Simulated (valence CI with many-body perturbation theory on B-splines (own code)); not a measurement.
The numbers below are computed, except where a source is named.
# Fr15+ in three bases

Method: valence CI with perturbative core correlation (CI+MBPT): four valence electrons over a frozen Dirac-Fock core [Xe] 4f14, a basis of 7 s, 7 p, 8 d, 6 f, 4 g, 1 h functions for each j, with the one-electron correlation potential Σ1, the two-electron term Σ2, the three-electron term Σ3, Breit, model QED; selected CI, second order for the rest, scaled by the run's own slope (own B-spline code, finite nucleus).

No measured spectrum was set against this ion. As an estimate, terms of the open shell hold to 2 to 4 % of their energy, and close levels can change places. Only levels of the ground parity were solved; by the run's estimate the other parity begins above the list, which can be wrong where configurations are misplaced.

The reference run has the lowest level (5d3/2^4) J=0 and an ionisation energy of 325.364 eV. Its largest variational space holds 19999 state functions.

Levels are named by their leading jj configuration (3d3/2^4 stands for four electrons in 3d with j = 3/2), which in mixed levels can hold well under half, so a name can repeat and another be missing. Letters in brackets count levels of one name in rising energy.

Changed runs:
A. basis 6 s, 6 p, 5 d, 5 f, 1 g
B. basis 5 s, 5 p, 4 d, 4 f

Excitation energies of the reference run in cm⁻¹, and shifts in cm⁻¹:

| Level | Reference | A | B |
| --- | --- | --- | --- |
| (5d3/2^3 5d5/2) J=1 | 37293 | -200 | -447 |
| (5d3/2^3 5d5/2) J=2 | 54632 | -170 | -130 |
| (5d3/2^3 5d5/2) J=4 | 56938 | +9.5 | +397 |
| (5d3/2^3 5d5/2) J=3 | 61080 | -90 | +205 |
| (5d3/2^2 5d5/2^2) J=0 [a] | 89688 | -147 | -293 |
| (5d3/2^2 5d5/2^2) J=4 [a] | 93765 | -167 | -61 |
| (5d3/2^2 5d5/2^2) J=2 [a] | 94306 | -55 | +465 |
| (5d3/2^2 5d5/2^2) J=3 [a] | 96353 | -145 | +192 |
| (5d3/2^2 5d5/2^2) J=5 | 103755 | -49 | +541 |
| (5d3/2^2 5d5/2^2) J=1 | 107365 | -50 | +510 |
| (5d3/2^2 5d5/2^2) J=6 | 109178 | +21 | +790 |
| (5d3/2^2 5d5/2^2) J=4 [b] | 115294 | +39 | +826 |
| Ionisation energy (eV) | 325.364 | -0.063 | -0.139 |

Timing: 3 timed runs behind this took 92 s to 2.4 min of wall time each, on one thread of Arm Neoverse N1. The hosts were shared with other jobs.
